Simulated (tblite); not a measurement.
C8H5NO.
Bonds: N1–C2 (triple), C2–C3, C3–C4, C4–C5 (double), C5–C6, C6–C7 (double), C7–C8, C8–O9 (double), C8–C10, C3–C10 (double). Hydrogens: H11 on C4; H12 on C5; H13 on C6; H14 on C7; H15 on C10.

Computed with GFN2-xTB (tblite), gas phase: Langevin dynamics at 400 K from the optimised GFN2-xTB geometry, time step 0.5 fs, friction 0.01 fs⁻¹, 2000 steps. The instantaneous temperature is 2·E(kin)/(3Nk) with all 3N coordinates.

| t (fs) | T (K) | E(pot) above start (eV) | N1≡C2 (Å) | C2–C3 (Å) | C3–C4 (Å) | C4–C5 (Å) | C5–C6 (Å) | C4–H11 (Å) |
| --- | --- | --- | --- | --- | --- | --- | --- | --- |
| 0 | 319 | 0.000 | 1.145 | 1.425 | 1.431 | 1.354 | 1.423 | 1.083 |
| 50 | 289 | 0.392 | 1.125 | 1.466 | 1.431 | 1.322 | 1.439 | 1.066 |
| 100 | 295 | 0.466 | 1.159 | 1.421 | 1.435 | 1.369 | 1.433 | 1.142 |
| 150 | 245 | 0.600 | 1.131 | 1.447 | 1.401 | 1.366 | 1.431 | 1.039 |
| 200 | 326 | 0.538 | 1.145 | 1.462 | 1.400 | 1.350 | 1.380 | 1.103 |
| 250 | 266 | 0.447 | 1.133 | 1.430 | 1.482 | 1.366 | 1.399 | 1.103 |
| 300 | 258 | 0.628 | 1.148 | 1.431 | 1.399 | 1.342 | 1.462 | 1.087 |
| 350 | 361 | 0.540 | 1.148 | 1.471 | 1.464 | 1.349 | 1.412 | 1.095 |
| 400 | 431 | 0.523 | 1.162 | 1.409 | 1.399 | 1.417 | 1.449 | 1.109 |
| 450 | 297 | 0.792 | 1.116 | 1.454 | 1.426 | 1.376 | 1.437 | 1.040 |
| 500 | 353 | 0.495 | 1.158 | 1.415 | 1.428 | 1.339 | 1.428 | 1.144 |
| 550 | 343 | 0.574 | 1.125 | 1.430 | 1.437 | 1.360 | 1.433 | 1.044 |
| 600 | 377 | 0.682 | 1.163 | 1.486 | 1.401 | 1.371 | 1.412 | 1.145 |
| 650 | 428 | 0.977 | 1.150 | 1.461 | 1.417 | 1.307 | 1.377 | 1.041 |
| 700 | 738 | 0.776 | 1.146 | 1.390 | 1.428 | 1.347 | 1.448 | 1.144 |
| 750 | 536 | 0.889 | 1.131 | 1.442 | 1.397 | 1.401 | 1.413 | 1.070 |
| 800 | 384 | 0.758 | 1.160 | 1.448 | 1.484 | 1.352 | 1.394 | 1.074 |
| 850 | 371 | 0.689 | 1.132 | 1.411 | 1.442 | 1.341 | 1.422 | 1.086 |
| 900 | 413 | 0.773 | 1.156 | 1.368 | 1.410 | 1.319 | 1.360 | 1.113 |
| 950 | 522 | 0.793 | 1.130 | 1.494 | 1.465 | 1.416 | 1.411 | 1.114 |
| 1000 | 484 | 0.578 | 1.164 | 1.416 | 1.441 | 1.378 | 1.462 | 1.050 |

Problem. From 500 fs on, how do temperature and potential energy compare with equipartition?

Solution. The mean temperature of these 11 frames is 450 K against the target 400 K, and the mean potential energy 0.73 eV against 39 × kT/2 = 0.67 eV for 39 classical harmonic modes. For 15 atoms in a canonical ensemble the temperature itself scatters by T·√(2/(3N)) = 84 K; here its standard deviation is 111 K. The whole run lasts only 10 friction times of 100 fs, so these averages carry a wide statistical error.

Problem. What are the kinetic and total energies of the listed frame with the highest potential energy?

Solution. The one at 650 fs, 0.977 eV above the start. Its kinetic energy is 3NkT/2 = 0.829 eV at 428 K, so the sum is 1.81 eV; over the listed frames the sum runs from 0.62 to 2.21 eV, since the thermostat adds and removes energy.

Problem. How much do the listed bonds fluctuate from 500 fs on?

Solution. 
```csv
bond,at the start (Å),mean (Å),standard deviation (Å)
N1≡C2,1.145,1.147,0.014
C2–C3,1.425,1.433,0.037
C3–C4,1.431,1.432,0.025
C4–C5,1.354,1.357,0.031
C5–C6,1.423,1.415,0.028
C4–H11,1.083,1.093,0.039
```

The motion is classical and holds no zero-point motion.

What follows is the cost of the whole dynamics run. Hardware: one thread, Intel Xeon Platinum 8488C (x86_64), no GPU (shared host). Cost: 13 s, 0.18 GiB resident at most.
